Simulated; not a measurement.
Born–Oppenheimer molecular dynamics of CS2Si (4 atoms, charge 0, multiplicity 1). It goes on from the last frame of an earlier run, with new velocities.

All numbers below come from RKS B3LYP-D4/def2-SVP.

```yaml
ensemble: NVE (velocity Verlet)
time_step: 1 fs
steps_asked: 250
starting_velocities_drawn_for: 400 K
seed: 11016
```

Frames 5 fs apart, positions in Å, forces in eV/Å.

Velocities at 100.0 fs (Å/ps):

```
S 0.01 -0.18 -2.45
C -3.51 4.15 4.88
Si -1.81 -2.78 -0.11
S 2.89 1.06 0.71
```

```xyz
4
Properties=species:S:1:pos:R:3:forces:R:3 time_fs=100.0 energy_less_start_eV=0.028 T=294
S 1.472 -0.482 1.691 -1.02 0.18 -1.57
C 0.577 -0.377 0.384 0.96 -0.23 1.54
Si -0.407 0.841 -0.789 0.49 0.27 0.28
S -2.024 0.108 -1.627 -0.43 -0.23 -0.24
4
Properties=species:S:1:pos:R:3:forces:R:3 time_fs=105.0 energy_less_start_eV=0.010 T=360
S 1.470 -0.483 1.674 -0.03 0.10 -0.14
C 0.567 -0.358 0.420 -0.07 -0.20 0.10
Si -0.414 0.829 -0.788 1.05 0.60 0.55
S -2.012 0.113 -1.625 -0.96 -0.50 -0.51
4
Properties=species:S:1:pos:R:3:forces:R:3 time_fs=110.0 energy_less_start_eV=0.049 T=215
S 1.467 -0.482 1.657 1.27 -0.09 1.57
C 0.554 -0.344 0.458 -1.39 -0.05 -1.60
Si -0.411 0.822 -0.782 1.13 0.70 0.56
S -2.007 0.113 -1.626 -1.02 -0.56 -0.53
4
Properties=species:S:1:pos:R:3:forces:R:3 time_fs=115.0 energy_less_start_eV=0.006 T=377
S 1.472 -0.482 1.649 0.81 -0.07 0.92
C 0.518 -0.331 0.468 -0.80 -0.13 -0.81
Si -0.399 0.820 -0.772 0.59 0.53 0.21
S -2.009 0.109 -1.631 -0.60 -0.33 -0.32
4
Properties=species:S:1:pos:R:3:forces:R:3 time_fs=120.0 energy_less_start_eV=0.004 T=385
S 1.483 -0.483 1.648 -0.61 0.09 -0.75
C 0.467 -0.321 0.464 0.88 -0.41 1.13
Si -0.382 0.823 -0.760 -0.26 0.31 -0.35
S -2.016 0.103 -1.639 -0.01 0.01 -0.03
4
Properties=species:S:1:pos:R:3:forces:R:3 time_fs=125.0 energy_less_start_eV=0.039 T=250
S 1.490 -0.483 1.642 -1.00 0.08 -1.08
C 0.432 -0.318 0.480 1.40 -0.44 1.61
Si -0.368 0.829 -0.752 -0.89 0.09 -0.76
S -2.023 0.097 -1.647 0.50 0.27 0.24
4
Properties=species:S:1:pos:R:3:forces:R:3 time_fs=130.0 energy_less_start_eV=0.014 T=347
S 1.491 -0.482 1.629 0.12 -0.14 0.17
C 0.422 -0.324 0.525 0.18 -0.07 0.20
Si -0.360 0.835 -0.749 -1.09 -0.18 -0.79
S -2.026 0.093 -1.653 0.80 0.38 0.41
4
Properties=species:S:1:pos:R:3:forces:R:3 time_fs=135.0 energy_less_start_eV=0.045 T=228
S 1.492 -0.483 1.617 1.62 -0.37 1.65
C 0.414 -0.331 0.574 -1.44 0.32 -1.46
Si -0.362 0.840 -0.753 -1.00 -0.33 -0.63
S -2.023 0.092 -1.656 0.81 0.38 0.43
4
Properties=species:S:1:pos:R:3:forces:R:3 time_fs=140.0 energy_less_start_eV=0.002 T=394
S 1.505 -0.486 1.617 0.93 -0.26 0.93
C 0.382 -0.332 0.597 -0.74 0.28 -0.78
Si -0.372 0.843 -0.762 -0.68 -0.29 -0.38
S -2.014 0.093 -1.656 0.50 0.28 0.24
4
Properties=species:S:1:pos:R:3:forces:R:3 time_fs=145.0 energy_less_start_eV=-0.004 T=416
S 1.524 -0.491 1.623 -0.87 0.02 -0.67
C 0.337 -0.328 0.607 1.09 0.03 0.83
Si -0.388 0.843 -0.775 -0.14 -0.12 -0.03
S -2.002 0.097 -1.654 -0.09 0.07 -0.13
4
Properties=species:S:1:pos:R:3:forces:R:3 time_fs=150.0 energy_less_start_eV=0.034 T=269
S 1.537 -0.496 1.624 -1.43 0.14 -1.12
C 0.311 -0.323 0.630 1.62 -0.05 1.21
Si -0.406 0.842 -0.788 0.56 0.12 0.41
S -1.991 0.101 -1.654 -0.75 -0.21 -0.50
4
Properties=species:S:1:pos:R:3:forces:R:3 time_fs=155.0 energy_less_start_eV=0.017 T=334
S 1.540 -0.500 1.618 -0.34 0.02 -0.23
C 0.316 -0.319 0.676 0.42 0.12 0.19
Si -0.418 0.842 -0.797 1.08 0.32 0.73
S -1.985 0.103 -1.657 -1.15 -0.45 -0.69
```

Of the whole run (250 fs, mean temperature of the second half 265 K): The conserved energy stayed within 0.19 meV per atom of its start (net change 0.095 meV per atom), so the integration is sound. A run of 0.25 ps of so small a system gives no equilibrium averages.

The run took 5.7 min on 1 thread of Arm Neoverse V1, on a shared host, peak memory 0.11 GiB.
